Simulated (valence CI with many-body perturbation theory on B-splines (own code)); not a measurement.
Results of a calculation; reference values are marked as such.
## Sensitivity of CI+MBPT for Hs101+

Level of theory: valence CI with perturbative core correlation (CI+MBPT): five valence electrons over a frozen Dirac-Fock core [He], radial functions for each j: 6 s, 6 p, 5 d, 3 f, 1 g, with the one-electron correlation potential Σ1, the two-electron term Σ2, the three-electron term Σ3, Breit, model QED; selected CI, second order for the rest, scaled by the run's own slope (own B-spline code, finite nucleus).

The last digits are not significant, and no measured levels were compared; by estimate large intervals hold to a few tenths of a per cent, small ones and those within an open d or f shell to about a per cent. Among the levels kept, up to 1800 cm⁻¹ of a level comes from second order outside the variational space, and about a tenth of that is noise between levels of different J, which matters for small intervals.

The reference run has the lowest level (2s^2 2p1/2^2 2p3/2) J=3/2 and an ionisation energy of 37545.4 eV. Its largest variational space holds 10000 state functions.

Levels are named by their leading jj configuration (3d3/2^4 stands for four electrons in 3d with j = 3/2), which in mixed levels can hold well under half, so a name can repeat and another be missing. Letters in brackets count levels of one name in rising energy.

Changed runs:
A. natural orbitals for correlation on → off; box radius (bohr) 0.57224 → 1.24
B. screening of Σ1 on → off; highest l in the core sums 6 → 3
C. highest l in the core sums 6 → 5
D. scale of Σ1 1 → 2 (bad on purpose)

Excitation energies of the reference run in eV, and shifts in cm⁻¹:

```csv
Level,Reference,A,B,C,D
(2s^2 2p1/2 2p3/2^2) J=3/2,9079,-24902,+74,+2.3,+6958
(2s^2 2p1/2 2p3/2^2) J=5/2,9093,-24333,+74,+2.3,+6952
(2s^2 2p1/2 2p3/2^2) J=1/2,9200,-21590,+74,+2.3,+6964
(2s 2p1/2^2 2p3/2^2) J=5/2,9703,-18095,-43,-1.6,-23
(2s 2p1/2^2 2p3/2^2) J=1/2,9894,-11026,-43,-1.6,-10
(2s 2p1/2^2 2p3/2^2) J=3/2,9897,-11581,-43,-1.6,-16
(2s^2 2p1/2^2 3s) J=1/2,17935,-13057,+44,+2.0,+1614
(2s^2 2p1/2^2 3p1/2) J=1/2,18125,-14094,+19,+1.5,-44
(2s^2 2p3/2^3) J=3/2,18337,-36873,+146,+4.4,+13925
(2s 2p1/2 2p3/2^3) J=3/2 [a],18857,-35056,+31,+0.7,+6965
(2s 2p1/2 2p3/2^3) J=5/2,18895,-34299,+31,+0.6,+6948
(2s 2p1/2 2p3/2^3) J=3/2 [b],19036,-29570,+31,+0.6,+6958
Ionisation energy (eV),37545.4,-3.1,+0.0056,+0.0003,+0.28
```

Timing: 3 timed runs behind this needed 7 to 7.6 s of wall time each, on one thread of Arm Neoverse V2. The hosts were shared with other jobs.
